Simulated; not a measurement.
The structure below was handed to an optimiser as a first guess. Ti(OH)3 (intended: SMILES [OH][Ti]([OH])[OH]), bond O2-H3 stretched by 1.4 A.

```xyz
7

Ti    -0.0835    -0.1833     0.2417
O      1.3784    -0.3973    -0.6124
H      3.0970     0.2331    -2.1005
O     -0.4611    -0.9672     1.7371
H     -1.2400    -0.9819     2.3008
O     -1.2802     0.8690    -0.3978
H     -1.4105     1.4279    -1.1692
```
Charge 0, spin multiplicity 2.

Question: What does the optimisation end at, by B3LYP (VWN5)/def2-TZVP, unrestricted?

Answer: After 45 energy evaluations the energy has fallen by 12.5 kcal/mol and it ends as a complex of H2O3Ti + H (closest contact O2···H3 2.9 Å). The end point (Cs): very flat minimum (lowest mode 11 cm⁻¹; its symmetry is not resolved).

Final geometry:
```xyz
7

Ti    -0.2552    -0.0432     0.2015
O      1.1376    -0.0992    -0.6217
H      3.6774    -0.1317    -2.0444
O     -0.3156    -1.0535     1.7426
H     -0.9578    -1.2351     2.4328
O     -1.6047     1.0017    -0.4667
H     -1.6817     1.5613    -1.2442
```

Another start of this set ends 70.0 kcal/mol lower at this level (the intended structure, SMILES [OH][Ti]([OH])[OH]; C3h). At the end point <S²> = 0.75. The multiplicity was held at 2; other spin states were not compared, and one may lie lower. Which piece holds the spin is not read from the run. Distances between the pieces and their soft modes are only loosely converged. Bonds are judged by distance (1.2 times the sum of covalent radii, 1.32 for bridging hydrogen, 1.5 where pieces are held stiffly; atoms across a flat four-ring of two O, N, S or halogen bridges, and doubly bridged s-block atoms, are not joined).
